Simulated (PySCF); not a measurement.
Bonds: Cu1-N2 1.964 Å, Cu1-C6 1.934 Å, C6-F7 1.361 Å, C6-F8 1.361 Å, C6-F9 1.362 Å. N2 carries H3, H4, H5.

Geometry: PBE0-D3(BJ)/def2-SVP; GIAO shifts from PySCF 2.14, gas phase, non-relativistic, averaged over equivalent atoms.

At B3LYP/pcSseg-1 (pcSseg-2 on Cu) (173 basis functions, 46 s wall time on 1 thread of an Intel Xeon, shared host):
```
   atoms  δ (ppm)
      N2      8.6
H3/H4/H5     1.45
      C6    154.1
F7/F8/F9    -41.8
```

Referencing at the same level of theory: 15N (σref 263.54) against NH3; 1H (σref 31.38), 13C (σref 179.24) vs TMS; 19F (σref 171.94) vs CFCl3.

Q: Estimate the result of repeating the calculation with PBE/pcSseg-1 (pcSseg-2 on Cu).

A: 
| atoms | δ at PBE/pcSseg-1 (pcSseg-2 on Cu) | change |
| --- | --- | --- |
| N2 | 13.0 | +4.4 |
| H3/H4/H5 | 1.41 | -0.04 |
| C6 | 155.9 | +1.8 |
| F7/F8/F9 | -47.6 | -5.8 |

Referencing at the same level of theory: 15N (265.06 ppm) against NH3; 1H (31.20 ppm) and 13C (180.03 ppm) vs TMS; 19F (144.73 ppm) vs CFCl3.

The largest change is at F7/F8/F9 (fluorine bonded to C). Cost: 173 basis functions, 71 s wall time on 1 thread of an Intel Xeon, shared host.

Unscaled 19F shifts against computed CFCl3 carry errors that often reach 10 to 50 ppm. Experimental scales use liquid or dissolved standards, which lie at an offset from isolated NH3 (liquid NH3: subtract about 20 ppm).
